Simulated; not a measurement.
Calculated with an electronic-structure code (gas phase, PBE0-D4/def2-TZVP geometries, no zero-point term in ΔE). CCSD(T)/CBS is the MP2 limit (def2-TZVPP, def2-QZVPP) plus CCSD(T) − MP2 in def2-TZVPP, frozen cores. DFT in def2-TZVPP. B3LYP here is the variant with VWN-RPA as its local correlation; programs differ in this. Elements past krypton have def2 core potentials. For Sn outer-core shells are correlated without core-valence functions, which leaves a few kJ/mol of doubt a bond. Each species was taken in one conformer, which may not be the lowest.

Reaction (formal exchange of groups at the Sn–C bond): `C[CH](O)[SnH3]` + `CCOC=O` → `O=C[O][SnH3]` + `CCC(C)O`

(1) Is it downhill or uphill in electronic energy at CCSD(T)/CBS, and by how much? (Best estimate.)

(2) What do these levels give: PBE-D4, r2SCAN-D4, r2SCAN, PBE0, B3LYP, HF/def2-TZVPP, MP2/def2-TZVPP, CCSD/def2-TZVPP, CCSD(T)/def2-TZVPP, MP2/def2-QZVPP, SCS-MP2/def2-QZVPP, HF/CBS(def2)? (Estimate.)

Largest T1 diagnostic among the species: 0.017.

Results:

(1) The calculation gave: Downhill: ΔE = -31.0 kcal/mol.

(2) Computed: PBE-D4 -28.5, r2SCAN-D4 -30.7, r2SCAN -30.6, PBE0 -29.1, B3LYP -28.7, HF/def2-TZVPP -30.7, MP2/def2-TZVPP -30.8, CCSD/def2-TZVPP -29.8, CCSD(T)/def2-TZVPP -29.9, MP2/def2-QZVPP -31.5, SCS-MP2/def2-QZVPP -31.2, HF/CBS(def2) -31.2 kcal/mol.

From PBE to PBE0 (25 % exact exchange), in def2-TZVPP and without D4, ΔE moves by −0.7 kcal/mol.

Wall times of runs on species here (8 to 15 atoms): PBE-D4/def2-TZVPP single point (4 runs), 1.6 to 3.9 s each; r2SCAN-D4/def2-TZVPP single point (4 runs), 2.8 to 7 s each; MP2/def2-QZVPP single point (4 runs), 15 to 22 s each; CCSD(T)/def2-TZVPP single point (4 runs), 1.7 to 3.2 min each. They ran on 2 to 4 threads of various Arm Neoverse and Intel Xeon processors. The hosts were shared, so the times are rough. The program was a development build.
